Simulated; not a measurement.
Values are calculated unless marked as measured or tabulated.
Neutral calcium, 20 electrons, occupied as [Ar] 4s2. Level of theory: non-relativistic Kohn-Sham, PBE, spin-polarised, spherical densities, point nucleus (a radial shooting solver on a logarithmic mesh with Libxc functionals).

Normalised radial functions P(r) = r R(r), r in bohr:

```
   r/bohr * 3p (the largest magnitude, 0.95, reaches the edge; | marks zero)
 0.009787                             *
  0.01285                             *
  0.01686                             |*
  0.02213                             |*
  0.02905                             | *
  0.03813                             | *
  0.05005                             |   *
   0.0657                             |    *
  0.08624                             |       *
   0.1132                             |         *
   0.1486                             |           *
   0.1966                             |             *
    0.258                             |           *
   0.3387                             |      *
   0.4446                           * |
   0.5835                *            |
   0.7659       *                     |
    1.005  *                          |
     1.32    *                        |
    1.732           *                 |
    2.274                   *         |
    2.984                         *   |
    3.917                            *|
    5.141                             *
    6.749                             *
    8.858                             *
    11.63                             *
```

3p: eigenvalue -28.059 eV, 1 radial node at r = 0.421 bohr, <r> = 1.27 bohr, 90 % of the charge inside 1.97 bohr.

The run behind this took 0.2 s on one thread (processor not recorded).
